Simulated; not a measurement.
Reaction (redistribution): `CB1O[SiH2]1` + `S[CH2][ZnH]` → `B1O[SiH2]1` + `CS[CH2][ZnH]`

Gas-phase electronic energies from the program, PBE0-D4/def2-TZVP geometries. CCSD(T)/CBS adds triple-zeta CCSD(T) − MP2 to the extrapolated MP2 energy (def2 sets, frozen cores). DFT in def2-TZVPP. Scalar relativity is left out up to krypton. Each species was taken in one conformer, which may not be the lowest.

```csv
level,ΔE (kcal/mol)
LDA (SPW92),15.8
PBE0-D4,15.1
B2PLYP,15.1
PBE-QIDH,15.2
BLYP,15.3
r2SCAN0,15.6
CCSD/def2-SVP,16.1
HF/def2-TZVPP,15.5
```

What does CCSD(T)/CBS give? (Best estimate.)

The program gave: +14.3 kcal/mol. The listed levels differ from it by 1.5, 0.8, 0.8, 0.9, 1.0, 1.3, 1.8, 1.2 kcal/mol.

Largest T1 diagnostic among the species: 0.017.

At CCSD(T), def2-SVP lies +1.5 kcal/mol from the extrapolated value and def2-TZVPP +0.6 kcal/mol. Leaving LDA and LC-ωPBE aside and taking each functional with its dispersion term where it has one, the values, not all of them listed here, spread over 2.7 kcal/mol, from revPBE-D4 to B97M-V. The D4 term adds −0.9 kcal/mol with B3LYP and −0.5 kcal/mol with PBE0; it sums over pairs of atoms, weighted by their polarisabilities, and B3LYP, whose exchange is more repulsive, gets the larger term.

B3LYP here is the variant with VWN-RPA as its local correlation; programs differ in this.

Wall times of runs on species here (6 to 10 atoms): CCSD(T)/def2-SVP single point (2 runs), 0.65 to 2.1 s each on 2 threads; PBE0-D4/def2-TZVP vibrational analysis (4 runs), 34 s to 1.9 min each on 2 to 4 threads. They ran on Arm Neoverse V1 or Arm Neoverse V2 (where recorded). Some hosts were shared, and the program was a development build.
